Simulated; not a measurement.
The numbers below are computed, except where a source is named.
Numerical settings for neutral polonium, [Hg] 6p4. Level of theory: non-relativistic Kohn-Sham, LDA (Slater exchange, Perdew-Wang correlation), spin-polarised, spherical densities, point nucleus; open shells are filled with parallel spins first (spin-orbit coupling, left out, can overturn this in heavy ions); relativity is left out, which matters for an element this heavy (a radial shooting solver on a logarithmic mesh with Libxc functionals). The defaults (mesh step 0.008 in ln r, mesh end at 40 bohr or more with all orbitals vanishing there, Anderson mixing 0.5 over 9 steps, residual threshold near 1e-9 with the energy settled to 1e-9 hartree or 1e-11 of itself, here a cap of 68 iterations) give E = -20671.239 hartree and 6p at -5.385 eV in 13 iterations. Run on one thread of a shared host, so times are rough (Arm Neoverse V2): 0.22 s of CPU time, 0.22 s wall, 13 iterations on 2728 mesh points. Changes against that run (0 stands for a change within the tolerance of the run):

| setting | iterations | converged | E (mhartree) | e(6p) (meV) | CPU (s) |
|---|---|---|---|---|---|
| mesh step in ln r 0.05 | 13 | yes | +0.356 | 0 | 0.05 |
| mesh step in ln r 0.08 | 2 | no | diverged | - | 0.02 |
| mesh step in ln r 0.003 | 13 | yes | 0 | 0 | 0.56 |
| residual threshold 0.001 | 8 | yes | 0 | +3.18 | 0.16 |
| residual threshold 1e-05 | 10 | yes | 0 | +0.188 | 0.19 |
| mixing 1.5 | 15 | yes | 0 | 0 | 0.24 |
| linear mixing, mixing 0.2 | 68 | no | 0 | 0 | 0.8 |
| linear mixing, mixing 0.05 | 68 | no | +0.179 | -109 | 0.99 |
| mixing history 2 | 16 | yes | 0 | 0 | 0.24 |
| iteration cap 3 | 3 | no | +5.05 | -265 | 0.08 |

No run marked as converged misses the energy by more than 1 mhartree. A mesh that ends early acts as a hard wall.
